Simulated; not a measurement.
Consider the ligand exchange at the Al–C bond: `B[CH2][AlH2]` + `N=CO` → `N=C[O][AlH2]` + `BC`.

Program: an electronic-structure code. Geometries: PBE0-D4/def2-TZVP. ΔE: electronic, gas phase. CCSD(T)/CBS adds triple-zeta CCSD(T) − MP2 to the extrapolated MP2 energy (def2 sets, frozen cores). This one scheme is used for every species. DFT in def2-TZVPP. Each species was taken in one conformer, which may not be the lowest.

| level | ΔE (kJ/mol) | difference from CCSD(T)/CBS |
| --- | --- | --- |
| LDA (SPW92) | -65.4 | 20.4 |
| revPBE-D4 | -72.4 | 13.4 |
| r2SCAN-D4 | -81.6 | 4.2 |
| PBE0-D4 | -74.7 | 11.1 |
| r2SCANh-D4 | -82.0 | 3.8 |
| CAM-B3LYP-D4 | -92.3 | -6.5 |
| B2PLYP | -90.9 | -5.1 |
| PBE-QIDH | -81.0 | 4.8 |
| PBE | -71.2 | 14.6 |
| BLYP | -88.6 | -2.8 |
| BHLYP | -96.6 | -10.8 |
| HF/def2-SVP | -107.1 | -21.3 |
| CCSD(T)/def2-TZVPP | -86.3 | -0.5 |
| HF/def2-QZVPP | -108.8 | -23.0 |
| MP2/CBS(def2) | -85.9 | -0.1 |
| CCSD/CBS(def2) | -89.2 | -3.4 |
| CCSD(T)/CBS | -85.8 | 0 |

Largest T1 diagnostic among the species: 0.015.

From BLYP to BHLYP (50 % exact exchange), in def2-TZVPP and without D4, ΔE moves by −8.0 kJ/mol. Leaving LDA and LC-ωPBE aside and taking each functional with its dispersion term where it has one, the values, not all of them listed here, spread over 24.9 kJ/mol, from BHLYP-D4 to PBE-D4. LDA lies +5.9 kJ/mol from PBE without D4.

CCSD(T)/CBS has its own doubt, a few kJ/mol and more with outer-core shells, so smaller differences from it don't rank the levels.

Wall times of runs on species here (6 to 9 atoms): CCSD(T)/def2-SVP single point (4 runs), 0.55 to 2.3 s each on 2 threads; CCSD(T)/def2-QZVPP single point (2 runs), 6.5 s to 9.2 min each on 2 threads, plus one NVIDIA H100 GPU for one of the runs. They ran on Arm Neoverse V1 or Arm Neoverse V2 (where recorded). Some hosts and some GPUs were shared, and the program was a development build.
